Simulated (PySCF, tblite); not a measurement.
Isomers of C5H10ClNSi2. Calculated harmonic vibrations of the isolated species, GFN2-xTB (tblite), most abundant isotopes, no scaling. The method is semi-empirical: single wavenumbers can be off by several per cent or more. Modes of hydrogen on silicon can be 10 to 20 % off. One conformer each.

Electronic energies: PBE0/pcSseg-1 single points on the GFN2-xTB geometries (PySCF, gas phase).

```csv
SMILES,"electronic energy, lowest = 0 (kJ/mol)"
C=C[C@@]([SiH3])(C#N)[C@H]([SiH3])Cl,257.2
N#C[Si@@H]1CC[C@H](Cl)[SiH2]C1,2.8
N#C[C@@H]1[C@@H]([SiH2][SiH3])C[C@@H]1Cl,210.2
C#C[Si@](Cl)([SiH2]N)C(=C)C,74.1
C#C[Si@@H]1C[Si@H](Cl)CN1C,0.0
CN[Si@H]1C=C[SiH2]C=C1Cl,95.6
```

Q: How do GFN2-xTB zero-point energies change the relative energies?

A: 
```json
{"SMILES": "C#C[Si@@H]1C[Si@H](Cl)CN1C", "ZPE (kJ/mol)": "354.3", "of it from modes above 1550 cm⁻¹": "183.3", "electronic (kJ/mol)": "0.0", "with ZPE, lowest = 0 (kJ/mol)": "0.0", "lowest mode (cm⁻¹)": "16", "rings": "1"}
{"SMILES": "N#C[Si@@H]1CC[C@H](Cl)[SiH2]C1", "ZPE (kJ/mol)": "352.0", "of it from modes above 1550 cm⁻¹": "178.5", "electronic (kJ/mol)": "2.8", "with ZPE, lowest = 0 (kJ/mol)": "0.5", "lowest mode (cm⁻¹)": "42", "rings": "1"}
{"SMILES": "C#C[Si@](Cl)([SiH2]N)C(=C)C", "ZPE (kJ/mol)": "346.1", "of it from modes above 1550 cm⁻¹": "202.0", "electronic (kJ/mol)": "74.1", "with ZPE, lowest = 0 (kJ/mol)": "65.9", "lowest mode (cm⁻¹)": "20", "rings": "0"}
{"SMILES": "CN[Si@H]1C=C[SiH2]C=C1Cl", "ZPE (kJ/mol)": "347.5", "of it from modes above 1550 cm⁻¹": "186.1", "electronic (kJ/mol)": "95.6", "with ZPE, lowest = 0 (kJ/mol)": "88.9", "lowest mode (cm⁻¹)": "18", "rings": "1"}
{"SMILES": "N#C[C@@H]1[C@@H]([SiH2][SiH3])C[C@@H]1Cl", "ZPE (kJ/mol)": "337.5", "of it from modes above 1550 cm⁻¹": "169.9", "electronic (kJ/mol)": "210.2", "with ZPE, lowest = 0 (kJ/mol)": "193.4", "lowest mode (cm⁻¹)": "15", "rings": "1"}
{"SMILES": "C=C[C@@]([SiH3])(C#N)[C@H]([SiH3])Cl", "ZPE (kJ/mol)": "326.0", "of it from modes above 1550 cm⁻¹": "180.5", "electronic (kJ/mol)": "257.2", "with ZPE, lowest = 0 (kJ/mol)": "228.9", "lowest mode (cm⁻¹)": "47", "rings": "0"}
```

The zero-point energies span 28.3 kJ/mol, from `C=C[C@@]([SiH3])(C#N)[C@H]([SiH3])Cl` to `C#C[Si@@H]1C[Si@H](Cl)CN1C`. The order is unchanged.

Q: And how do the electronic energies of GFN2-xTB itself compare?

A: `C#C[Si@@H]1C[Si@H](Cl)CN1C` 0.0; `N#C[Si@@H]1CC[C@H](Cl)[SiH2]C1` 104.3; `C#C[Si@](Cl)([SiH2]N)C(=C)C` 106.7; `CN[Si@H]1C=C[SiH2]C=C1Cl` 92.5; `N#C[C@@H]1[C@@H]([SiH2][SiH3])C[C@@H]1Cl` 115.4; `C=C[C@@]([SiH3])(C#N)[C@H]([SiH3])Cl` 128.9 kJ/mol, lowest = 0. Against the energies above, taken from the same isomer `C#C[Si@@H]1C[Si@H](Cl)CN1C`, the largest difference is 128.3 kJ/mol.

Wall-clock times with 19 atoms in the input: PBE0/pcSseg-1 NMR shielding in PySCF (6 runs), 55 to 93 s each. They ran on one thread of Arm Neoverse N1 or Arm Neoverse V1. The hosts were shared with other jobs, which can slow a run.
